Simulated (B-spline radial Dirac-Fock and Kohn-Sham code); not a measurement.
# Magnetic form factor of the 5d shell of Fm²⁸⁺

System: fermium as Fm²⁸⁺ in the configuration [Xe] 4f14 5d4.

The computed values come from a radial B-spline solver: Dirac-Fock densities. ⟨j_K⟩ is the integral of the 5d radial density with the spherical Bessel function j_K(4πsr), s = sin θ/λ.

```
s (Å⁻¹)     ⟨j0⟩     ⟨j2⟩    ⟨j4⟩
      0   1.0000   0.0000  0.0000
   0.05   0.9912   0.0035  0.0000
    0.1   0.9653   0.0138  0.0001
   0.15   0.9233   0.0302  0.0003
    0.2   0.8671   0.0518  0.0010
   0.25   0.7989   0.0772  0.0023
    0.3   0.7217   0.1050  0.0046
   0.35   0.6382   0.1335  0.0080
    0.4   0.5517   0.1611  0.0128
   0.45   0.4650   0.1864  0.0192
    0.5   0.3809   0.2081  0.0270
    0.6   0.2294   0.2371  0.0467
    0.7   0.1104   0.2440  0.0699
    0.8   0.0293   0.2296  0.0936
    0.9  -0.0157   0.1985  0.1142
      1  -0.0311   0.1573  0.1287
    1.1  -0.0258   0.1132  0.1354
    1.2  -0.0088   0.0721  0.1338
    1.4   0.0316   0.0130  0.1097
    1.6   0.0549  -0.0099  0.0713
```

Radial moments of the shell: ⟨r²⟩ = 0.4780, ⟨r⁴⟩ = 0.3172, ⟨r⁶⟩ = 0.2677 in powers of bohr.
